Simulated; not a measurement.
Consider the formal exchange of groups at a Zr–O bond: `[OH][Zr]([OH])([OH])[F]` + `OC(F)CF` → `[OH][Zr]([OH])([F])[F]` + `OC(O)CF`.

Isolated molecules relaxed with PBE0-D4/def2-TZVP; ΔE leaves out vibrations. CCSD(T)/CBS adds triple-zeta CCSD(T) − MP2 to the extrapolated MP2 energy (def2 sets, frozen cores). Functionals use def2-TZVPP. B3LYP here is the variant with VWN-RPA as its local correlation; programs differ in this. def2 core potentials past Kr. For Zr outer-core shells are correlated without core-valence functions, which leaves a few kJ/mol of doubt a bond. Each species was taken in one conformer, which may not be the lowest.

`[OH][Zr]([OH])([OH])[F]`:

Cartesian coordinates in Å:
```
O 0.314 -1.084 -1.447
Zr 0.053 0.333 -0.178
O -1.738 0.290 0.514
O 1.326 0.192 1.253
F 0.322 2.012 -1.072
H 0.270 -1.864 -1.990
H -2.530 0.193 1.033
H 1.984 -0.071 1.888
```

`OC(F)CF`:

Cartesian coordinates in Å:
```
O 0.582 -1.105 -0.955
C 0.052 0.126 -0.688
F 1.005 1.112 -0.878
C -0.470 0.240 0.727
F 0.488 -0.242 1.599
H 1.143 -1.355 -0.211
H -0.749 0.310 -1.411
H -1.371 -0.368 0.840
H -0.679 1.281 0.979
```

`[OH][Zr]([OH])([F])[F]`:

Cartesian coordinates in Å:
```
O 0.200 1.591 -0.525
Zr 0.395 -0.258 -0.089
O -1.176 -0.954 0.745
F 0.740 -1.244 -1.690
F 1.878 -0.466 1.100
H -0.027 2.502 -0.687
H -2.011 -1.172 1.147
```

`OC(O)CF`:

Z-matrix (Å, degrees):
```
C
O 1 1.399
C 1 1.513 2 107.5
O 1 1.393 2 112.2 3 123.0
H 1 1.098 2 111.1 3 -119.1
H 2 0.962 1 107.4 3 -173.5
F 3 1.383 1 109.2 2 72.9
H 3 1.092 1 109.9 2 -168.9
H 3 1.092 1 110.7 2 -46.5
H 4 0.965 1 107.0 2 -70.9
```

Task: Is it downhill or uphill in electronic energy at CCSD(T)/CBS, and by how much? (An estimate is asked.)

Result: the program gave: Downhill: ΔE = -49.8 kJ/mol.

Task: What do these levels give: PBE-D4, B3LYP-D4, ωB97X-V, B2PLYP, r2SCAN, PBE0, MP2/def2-TZVPP, SCS-MP2/def2-TZVPP, CCSD/def2-TZVPP, MP2/def2-QZVPP, HF/CBS(def2), CCSD/CBS(def2)? (Best estimate.)

Result: The calculation gave: PBE-D4 -52.3, B3LYP-D4 -48.9, ωB97X-V -51.3, B2PLYP -49.7, r2SCAN -51.3, PBE0 -51.4, MP2/def2-TZVPP -50.4, SCS-MP2/def2-TZVPP -49.8, CCSD/def2-TZVPP -49.1, MP2/def2-QZVPP -50.7, HF/CBS(def2) -47.0, CCSD/CBS(def2) -49.1 kJ/mol.

Largest T1 diagnostic among the species: 0.017.

In def2-TZVPP, CCSD(T) changes the Hartree–Fock value by −3.8 kJ/mol (the triples alone add −0.7 kJ/mol) and MP2 changes it by −4.4 kJ/mol.

Wall times of runs on species here (7 to 10 atoms): PBE-D4/def2-TZVPP single point (4 runs), 1.9 to 2.5 s each; PBE0-D4/def2-TZVPP single point (4 runs), 2 to 2.8 s each; wB97X-V/def2-TZVPP single point (4 runs), 5.5 to 8 s each; MP2/def2-QZVPP single point (4 runs), 10 to 26 s each; PBE0-D4/def2-TZVP vibrational analysis (3 runs), 71 s to 1.9 min each; CCSD(T)/def2-TZVPP single point (4 runs), 2 to 3 min each. They ran on 2 to 4 threads of Arm Neoverse V1 or Arm Neoverse V2. The hosts were shared, and the program was a development build.
